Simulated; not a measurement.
A nudged elastic band was laid between two geometries of C₃H₇BBrCl (13 atoms, charge 0, multiplicity 1).

Theory: RKS PBE0-D4/def2-SVP.

```yaml
movable_images: 5
climbing_image: yes
spring: 5.0 eV/Å²
optimiser: quadratic models (default)
start_path: IDPP
force_threshold: 0.03 eV/Å
iteration_limit: 51
end_points: relaxed
```

Initial state:

```xyz
13
Properties=species:S:1:pos:R:3
B -0.283 -0.323 1.805
C 0.327 0.651 0.747
C -0.126 0.518 -0.694
C 0.163 -0.824 -1.327
Cl 0.658 1.798 -1.685
Br -2.075 0.830 -0.741
H -0.021 -0.134 2.970
H -0.964 -1.276 1.509
H 0.187 1.692 1.087
H 1.427 0.505 0.790
H -0.327 -1.625 -0.757
H 1.251 -0.994 -1.327
H -0.197 -0.851 -2.364
```

Final state:

```xyz
13
Properties=species:S:1:pos:R:3
B -0.277 -0.325 1.806
C 0.328 0.651 0.746
C -0.128 0.518 -0.694
C 0.158 -0.824 -1.328
Cl 0.658 1.797 -1.686
Br -2.076 0.833 -0.738
H -0.962 -1.275 1.512
H -0.006 -0.139 2.970
H 0.186 1.691 1.089
H 1.429 0.508 0.786
H -0.336 -1.623 -0.758
H 1.246 -0.999 -1.326
H -0.200 -0.849 -2.365
```

Problem. Which bonds break or form, and what moves?

Solution. No bond is made or broken. The dihedral H7–B1–C2–C3 goes from -173 to 9°. The two ends are copies of one structure, up to a mirror image or an exchange of like atoms.

Problem. What energy profile does the band end with?

Solution. It converged. The highest image is number 3 of 0 to 6, 16.7 kJ/mol above the ends, which have the same energy within 2 meV. A vibrational analysis at the climbing image gives one clearly imaginary mode, 224i cm⁻¹: a first-order saddle point.

```json
{"image": "0", "path coordinate (Å)": "0.00", "energy (kJ/mol)": "0.0", "dihedral H7–B1–C2–C3 (°)": "-173"}
{"image": "1", "path coordinate (Å)": "0.83", "energy (kJ/mol)": "2.4", "dihedral H7–B1–C2–C3 (°)": "-143"}
{"image": "2", "path coordinate (Å)": "1.66", "energy (kJ/mol)": "10.5", "dihedral H7–B1–C2–C3 (°)": "-110"}
{"image": "3", "path coordinate (Å)": "2.48", "energy (kJ/mol)": "16.7", "dihedral H7–B1–C2–C3 (°)": "-78"}
{"image": "4", "path coordinate (Å)": "3.21", "energy (kJ/mol)": "11.4", "dihedral H7–B1–C2–C3 (°)": "-49"}
{"image": "5", "path coordinate (Å)": "3.94", "energy (kJ/mol)": "2.8", "dihedral H7–B1–C2–C3 (°)": "-20"}
{"image": "6", "path coordinate (Å)": "4.66", "energy (kJ/mol)": "0.0", "dihedral H7–B1–C2–C3 (°)": "9"}
```

Problem. What is the geometry of the highest image?

Solution. 
```xyz
13
Properties=species:S:1:pos:R:3
B -0.130 -0.509 1.744
C 0.586 0.508 0.767
C -0.093 0.625 -0.590
C -0.145 -0.677 -1.362
Cl 0.781 1.837 -1.589
Br -1.940 1.274 -0.351
H -1.132 -0.188 2.332
H 0.322 -1.616 1.926
H 0.597 1.509 1.230
H 1.630 0.217 0.565
H -0.719 -1.433 -0.803
H 0.880 -1.050 -1.512
H -0.616 -0.531 -2.342
```

Problem. What are the harmonic wavenumbers there?

Solution. 224i, 99, 181, 215, 283, 296, 307, 355, 389, 522, 681, 701, 866, 952, 964, 1016, 1069, 1091, 1182, 1216, 1236, 1282, 1394, 1433, 1443, 1460, 2585, 2686, 3061, 3064, 3130, 3159, 3190 cm⁻¹.

The run took 4.9 min on 2 threads of Arm Neoverse V1, on a shared host, peak memory 0.46 GiB.
